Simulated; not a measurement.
NiCl2(CO)2 (NiC2Cl2O2) was relaxed with B3LYP-D4 (def2-SVP) in these states: neutral singlet, neutral triplet. The geometries follow in no particular order.

A:

```csv
atom,x (Å),y (Å),z (Å)
Ni1,0.6056,-0.1537,0.0637
Cl2,1.5308,1.1686,1.5397
Cl3,1.0917,-1.8303,-1.2525
C4,-0.9436,-1.0227,0.9169
O5,-1.7222,-1.6590,1.4260
C6,-0.1465,1.2970,-1.0377
O7,-0.4157,2.2000,-1.6561
```

B:

| atom | x (Å) | y (Å) | z (Å) |
| --- | --- | --- | --- |
| Ni1 | -0.0009 | 0.0048 | 0.0076 |
| Cl2 | -2.1634 | 0.0911 | -0.2038 |
| Cl3 | 2.1609 | -0.0754 | 0.2287 |
| C4 | -0.1563 | -1.5564 | 0.9634 |
| O5 | -0.2511 | -2.5190 | 1.5462 |
| C6 | 0.1567 | 1.5531 | -0.9687 |
| O7 | 0.2541 | 2.5018 | -1.5734 |

**Question.** Judge from the bond lengths which geometry belongs to which state (an estimate).

**Answer.** A is the neutral triplet (Ni1–C6 1.971 Å, Ni1–C4 1.971 Å, Ni1–Cl2 2.187 Å); B is the neutral singlet (Ni1–C6 1.837 Å, Ni1–C4 1.837 Å, Ni1–Cl2 2.175 Å).

Of two timed runs behind this (B3LYP-D4/def2-SVP relaxation; inputs of 7 atoms), the shorter needed 24 s of wall time and the longer 31 s, on 4 threads of Arm Neoverse V1. The hosts were shared, so the times are rough. The program was a development build.
